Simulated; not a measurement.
Consider the ligand exchange at the Si–S bond: `C#C[SiH2]S` + PH₃ → `C#C[SiH2]P` + H₂S.

Isolated molecules relaxed with PBE0-D4/def2-TZVP; ΔE leaves out vibrations. CCSD(T)/CBS adds triple-zeta CCSD(T) − MP2 to the extrapolated MP2 energy (def2 sets, frozen cores). This one scheme is used for every species. DFT in def2-TZVPP. HSE06 is defined as in plane-wave codes. Each species was taken in one conformer, which may not be the lowest.

`C#C[SiH2]S`:

```xyz
8

C    -1.582    0.083   -1.748
C    -0.687   -0.049   -0.952
Si    0.660   -0.245    0.254
S     0.053    0.849    1.983
H    -2.374    0.200   -2.453
H     1.918    0.296   -0.316
H     0.845   -1.684    0.561
H     1.169    0.550    2.672
```

PH₃:

Cartesian coordinates in Å:
```
P -0.091 0.440 -0.368
H 0.918 0.462 0.631
H 0.254 -0.869 -0.796
H -1.081 -0.033 0.533
```

`C#C[SiH2]P`:

Cartesian coordinates in Å:
```
C 1.663 1.785 -0.712
C 0.722 1.170 -0.275
Si -0.676 0.193 0.369
P -0.600 -1.840 -0.601
H 2.491 2.335 -1.098
H -1.949 0.849 -0.021
H -0.582 0.152 1.850
H 0.497 -2.265 0.195
H -1.566 -2.379 0.294
```

H₂S:

```xyz
3

S     0.091   -0.603    0.107
H    -0.414    0.093   -0.923
H     0.323    0.511    0.816
```

Problem. Is it downhill or uphill in electronic energy at CCSD(T)/CBS, and by how much? (An estimate is asked.)

Solution. Computed: Uphill: ΔE = +34.3 kJ/mol.

Problem. What do these levels give: LDA (SPW92), BLYP-D4, r2SCAN-D4, B97M-V, r2SCANh-D4, HSE06-D4, ωB97M-V, r2SCAN0, HSE06, RPA@PBE/def2-TZVPP, CCSD/def2-TZVPP, CCSD/CBS(def2)? (An estimate is asked.)

Solution. Computed: LDA (SPW92) 28.2, BLYP-D4 32.6, r2SCAN-D4 33.2, B97M-V 32.6, r2SCANh-D4 33.6, HSE06-D4 30.6, ωB97M-V 36.1, r2SCAN0 34.4, HSE06 31.4, RPA@PBE/def2-TZVPP 34.6, CCSD/def2-TZVPP 35.2, CCSD/CBS(def2) 35.2 kJ/mol.

Largest T1 diagnostic among the species: 0.014.

In def2-TZVPP, CCSD(T) changes the Hartree–Fock value by −8.2 kJ/mol (the triples alone add −1.0 kJ/mol) and MP2 changes it by −5.3 kJ/mol. Leaving LDA and LC-ωPBE aside and taking each functional with its dispersion term where it has one, the values, not all of them listed here, spread over 8.3 kJ/mol, from PBE-D4 to BHLYP-D4. From BLYP to BHLYP (50 % exact exchange), in def2-TZVPP and without D4, ΔE moves by +4.1 kJ/mol.

Wall times of runs on species here (3 to 9 atoms): BLYP-D4/def2-TZVPP single point (4 runs), 0.2 to 3 s each; PBE0-D4/def2-TZVPP single point (4 runs), 0.25 to 4.2 s each; BHLYP-D4/def2-TZVPP single point (4 runs), 0.65 to 75 s each; B97M-V/def2-TZVPP single point (4 runs), 0.55 to 15 s each; PBE0-D4/def2-TZVP relaxation (4 runs), 0.6 to 33 s each; PBE0-D4/def2-TZVP vibrational analysis (4 runs), 2.9 s to 2.7 min each. They ran on 2 threads of Arm Neoverse V1 (where recorded). Some hosts were shared with other jobs. The program was a development build.
